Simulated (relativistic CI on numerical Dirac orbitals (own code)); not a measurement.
Radial parameters of Fm LXXVII

Calculated at this level of theory: Dirac-Coulomb-Breit CI, orbitals from a KLI potential per configuration, a model potential for QED, unscaled Slater integrals (own radial code, finite nucleus).

Slater integrals F^k, G^k are unscaled and averaged over j, outside the closed core [Ne]; ζ comes from projecting the Hamiltonian with its Breit term on Σ l·s of the shell.

- 3s²3p⁶3d⁶: F^2(3d,3d) = 866890, F^4(3d,3d) = 559870, ζ(3d) = 940890 cm⁻¹; <r>(3d) = 0.1177, <r^2>(3d) = 0.01605 (bohr units).
- 3s²3p⁵3d⁷: ζ(3p) = 7.9971e+06, F^2(3d,3d) = 866190, F^4(3d,3d) = 559390, F^2(3p,3d) = 756160, G^1(3p,3d) = 806160, G^3(3p,3d) = 535750, ζ(3d) = 936210 cm⁻¹; <r>(3p) = 0.1285, <r^2>(3p) = 0.01932, <r>(3d) = 0.1178, <r^2>(3d) = 0.01607 (bohr units).
- 3s²3p⁴3d⁸: F^2(3p,3p) = 741730, ζ(3p) = 7.9965e+06, F^2(3d,3d) = 865460, F^4(3d,3d) = 558900, F^2(3p,3d) = 755850, G^1(3p,3d) = 806220, G^3(3p,3d) = 535680, ζ(3d) = 931550 cm⁻¹; <r>(3p) = 0.1286, <r^2>(3p) = 0.01934, <r>(3d) = 0.1179, <r^2>(3d) = 0.0161 (bohr units).

Question: Give the Racah parameters of the d shell in 3s²3p⁶3d⁶.

Answer: B = F²/49 − 5F⁴/441 = 11344 cm⁻¹ and C = 35F⁴/441 = 44434 cm⁻¹.

Averages of the first 10 configurations, taken without configuration mixing, which lowers the lowest level and can move excited configurations by several eV; other configurations of the list can lie among them:

| Configuration | Parity | States | Average energy above the lowest level (eV) |
| --- | --- | --- | --- |
| 3s²3p⁶3d⁶ | even | 210 | 480.7 |
| 3s²3p⁵3d⁷ | odd | 720 | 1667.5 |
| 3s²3p⁴3d⁸ | even | 675 | 2866.7 |
| 3s3p⁶3d⁷ | even | 240 | 3045.2 |
| 3p⁶3d⁸ | even | 45 | 5626.4 |
| 3s3p⁵3d⁸ | odd | 540 | 4229.5 |
| 3s²3p⁶3d⁵4s | even | 504 | 4109.4 |
| 3s²3p⁶3d⁵4p | odd | 1512 | 4637.3 |
| 3s²3p⁴3d⁷4s | even | 3600 | 6469.1 |
| 3s²3p⁶3d⁵4d | even | 2520 | 5100.5 |

The calculation behind this took 1.7 s on one thread (processor not recorded).
